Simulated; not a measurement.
Relaxation of SiI3 (start shape: pyramidal, angles summing to 284°). Method: PBE0-D3(BJ)/def2-TZVP with def2 ECPs, unrestricted as run.

Input:
```yaml
crystal:
  periodic: [false, false, false]
  atoms:
    - { symbol: Si, position_ang: [0.0, 0.0, 0.9935] }
    - { symbol: I, position_ang: [2.1199, 0.0, -0.3312] }
    - { symbol: I, position_ang: [-1.06, 1.8359, -0.3312] }
    - { symbol: I, position_ang: [-1.06, -1.8359, -0.3312] }
basis:
  gaussian: { orbitals: def2-TZVP }
hamiltonian:
  xc: pbe0
  dispersion: d3bj
magnetization:
  spin_polarized: true
  initial_magnetization: 1
relax:
  f_tol: 0.004
  max_steps: 150
  escape_saddle: false
```

Output:

```
[...]
integrals: 0.14 GiB planned
1522 factors; their error is unknown
mean field: 2.01 GiB planned
mean field evaluation 1: about -32179.2208 eV, gradient 7.6e0 eV
mean field evaluation 2: about -32178.9977 eV, gradient 1.1e1 eV
mean field evaluation 4: about -32179.6907 eV, gradient 8.7e-1 eV
mean field evaluation 8: about -32179.6971 eV, gradient 3.6e-2 eV
mean field evaluation 16: about -32180.5467 eV, gradient 3.6e-4 eV
mean field -32180.54670719 eV, -1182.6132787311 hartree, gradient 1.8e-5 eV, S^2 0.757123; 3 other end points of the search recorded, 0 dependent functions left out
the calculation of the forces begins
reference -32180.54673241 eV, -1182.6132796580 hartree; 45, 44 occupied and 142, 143 virtual orbitals, 1522 factors
relax step   1: F+E_penalty+E_count = -32180.80238152 eV  Δ(F+E_penalty+E_count) = +0.000e0 eV  max|allowed force component| = 2.210e0 eV/Å  Δτ_max = 0.0000 Å  (65 SCF iters, accepted)
these checks for a lower state are left out or cut short: starts, cluster_reference, orbital_swaps, neighbouring_geometries, increment
integrals: 0.14 GiB planned
1522 factors; their error is unknown
mean field: 2.00 GiB planned
mean field evaluation 32: about -32180.2245 eV, gradient 4.6e-1 eV
mean field -32181.08144229 eV, -1182.6329298836 hartree, gradient 2.2e-5 eV, S^2 0.755967; 0 other end points of the search recorded, 0 dependent functions left out
the calculation of the forces begins
reference -32181.08146780 eV, -1182.6329308211 hartree; 45, 44 occupied and 142, 143 virtual orbitals, 1522 factors
relax step   2: F+E_penalty+E_count = -32181.32978919 eV  Δ(F+E_penalty+E_count) = -5.274e-1 eV  max|allowed force component| = 1.152e0 eV/Å  Δτ_max = 0.1948 Å  (39 SCF iters, accepted)
these checks for a lower state are left out or cut short: starts, cluster_reference, orbital_swaps, neighbouring_geometries, increment
integrals: 0.14 GiB planned
1522 factors; their error is unknown
mean field: 2.00 GiB planned
mean field -32181.09316727 eV, -1182.6333607689 hartree, gradient 2.4e-5 eV, S^2 0.754214; 0 other end points of the search recorded, 0 dependent functions left out
the calculation of the forces begins
reference -32181.09319272 eV, -1182.6333617041 hartree; 45, 44 occupied and 142, 143 virtual orbitals, 1522 factors
relax step   3: F+E_penalty+E_count = -32181.34257888 eV  Δ(F+E_penalty+E_count) = -1.279e-2 eV  max|allowed force component| = 1.261e0 eV/Å  Δτ_max = 0.1997 Å  (38 SCF iters, accepted)
these checks for a lower state are left out or cut short: starts, cluster_reference, orbital_swaps, neighbouring_geometries, increment
integrals: 0.14 GiB planned
1522 factors; their error is unknown
mean field: 1.99 GiB planned
mean field -32181.22009169 eV, -1182.6380251550 hartree, gradient 2.2e-5 eV, S^2 0.754940; 0 other end points of the search recorded, 0 dependent functions left out
the calculation of the forces begins
reference -32181.22011763 eV, -1182.6380261086 hartree; 45, 44 occupied and 142, 143 virtual orbitals, 1522 factors
relax step   4: F+E_penalty+E_count = -32181.45712026 eV  Δ(F+E_penalty+E_count) = -1.145e-1 eV  max|allowed force component| = 6.236e-1 eV/Å  Δτ_max = 0.1592 Å  (40 SCF iters, accepted)
these checks for a lower state are left out or cut short: starts, cluster_reference, orbital_swaps, neighbouring_geometries, increment
integrals: 0.14 GiB planned
1522 factors; their error is unknown
mean field: 1.99 GiB planned
mean field evaluation 64: about -32181.2616 eV, gradient 1.8e-5 eV
mean field -32181.26158181 eV, -1182.6395498889 hartree, gradient 1.8e-5 eV, S^2 0.755451; 0 other end points of the search recorded, 0 dependent functions left out
the calculation of the forces begins
reference -32181.26160762 eV, -1182.6395508374 hartree; 45, 44 occupied and 142, 143 virtual orbitals, 1522 factors
relax step   5: F+E_penalty+E_count = -32181.50312654 eV  Δ(F+E_penalty+E_count) = -4.601e-2 eV  max|allowed force component| = 3.337e-1 eV/Å  Δτ_max = 0.1860 Å  (40 SCF iters, accepted)
these checks for a lower state are left out or cut short: starts, cluster_reference, orbital_swaps, neighbouring_geometries, increment
integrals: 0.14 GiB planned
1522 factors; their error is unknown
mean field: 1.99 GiB planned
mean field -32181.27235386 eV, -1182.6399457544 hartree, gradient 2.0e-5 eV, S^2 0.755223; 0 other end points of the search recorded, 0 dependent functions left out
the calculation of the forces begins
reference -32181.27237968 eV, -1182.6399467034 hartree; 45, 44 occupied and 142, 143 virtual orbitals, 1522 factors
relax step   6: F+E_penalty+E_count = -32181.51313212 eV  Δ(F+E_penalty+E_count) = -1.001e-2 eV  max|allowed force component| = 4.414e-2 eV/Å  Δτ_max = 0.0456 Å  (36 SCF iters, accepted)
these checks for a lower state are left out or cut short: starts, cluster_reference, orbital_swaps, neighbouring_geometries, increment
integrals: 0.14 GiB planned
1522 factors; their error is unknown
mean field: 1.99 GiB planned
mean field -32181.27259826 eV, -1182.6399547362 hartree, gradient 1.3e-5 eV, S^2 0.755188; 0 other end points of the search recorded, 0 dependent functions left out
the calculation of the forces begins
reference -32181.27262409 eV, -1182.6399556853 hartree; 45, 44 occupied and 142, 143 virtual orbitals, 1522 factors
relax step   7: F+E_penalty+E_count = -32181.51330680 eV  Δ(F+E_penalty+E_count) = -1.747e-4 eV  max|allowed force component| = 9.019e-4 eV/Å  Δτ_max = 0.0064 Å  (38 SCF iters, accepted)
integrals: 0.14 GiB planned
1522 factors; their error is unknown
mean field: 1.99 GiB planned
mean field evaluation 96: about -32181.2717 eV, gradient 8.6e-1 eV
mean field -32181.27259826 eV, -1182.6399547362 hartree, gradient 1.4e-5 eV, S^2 0.755188; 1 other end points of the search recorded, 0 dependent functions left out
the calculation of the forces begins
reference -32181.27262409 eV, -1182.6399556853 hartree; 45, 44 occupied and 142, 143 virtual orbitals, 1522 factors
Total energy: -32181.51333263 eV, -1182.6488015610 hartree
Atom 0 at    -0.000023    -0.000000     0.573691 Å, force     0.000031    -0.000000    -0.000902 eV/Å
Atom 1 at     2.320119    -0.000000    -0.191269 Å, force     0.000284     0.000000     0.000307 eV/Å
Atom 2 at    -1.160098     2.009307    -0.191261 Å, force    -0.000158     0.000267     0.000297 eV/Å
Atom 3 at    -1.160098    -2.009307    -0.191261 Å, force    -0.000158    -0.000267     0.000297 eV/Å
Dipole moment:     0.000000     0.000000     0.026374 e Å
```

Vibrations at the relaxed geometry, end of the output:

```
these checks for a lower state are left out or cut short: stability, starts, cluster_reference, orbital_swaps, neighbouring_geometries, increment
integrals: 0.14 GiB planned
1522 factors; their error is unknown
mean field: 1.99 GiB planned
mean field -32181.27259416 eV, -1182.6399545855 hartree, gradient 1.2e-6 eV, S^2 0.755192; 0 other end points of the search recorded, 0 dependent functions left out
the calculation of the forces begins
reference -32181.27261999 eV, -1182.6399555346 hartree; 45, 44 occupied and 142, 143 virtual orbitals, 1522 factors
Total energy: -32181.51333263 eV, -1182.6488015609 hartree
Atom 0 at    -0.000023     0.000000     0.573691 Å, force     0.000034    -0.000000    -0.000902 eV/Å
Atom 1 at     2.320119     0.000000    -0.191269 Å, force     0.000284     0.000000     0.000308 eV/Å
Atom 2 at    -1.160098     2.009307    -0.191261 Å, force    -0.000159     0.000268     0.000297 eV/Å
Atom 3 at    -1.160098    -2.009307    -0.191261 Å, force    -0.000159    -0.000268     0.000297 eV/Å
Dipole moment:    -0.000000     0.000000     0.026375 e Å
Vibrations: 68.48 68.49 112.12 268.66 398.18 398.21 cm⁻¹, zero-point energy 0.081466 eV
```

Outcome: the intended bonds are there, in a shape that is pyramidal, angles summing to 332°; minimum. Spin–orbit coupling is left out, which matters for heavy atoms. <S²> = 0.76. Bonds are judged by distance (1.2 times the sum of covalent radii, 1.32 for bridging hydrogen, 1.5 where pieces are held stiffly; atoms across a flat four-ring of two O, N, S or halogen bridges, and doubly bridged s-block atoms, are not joined).
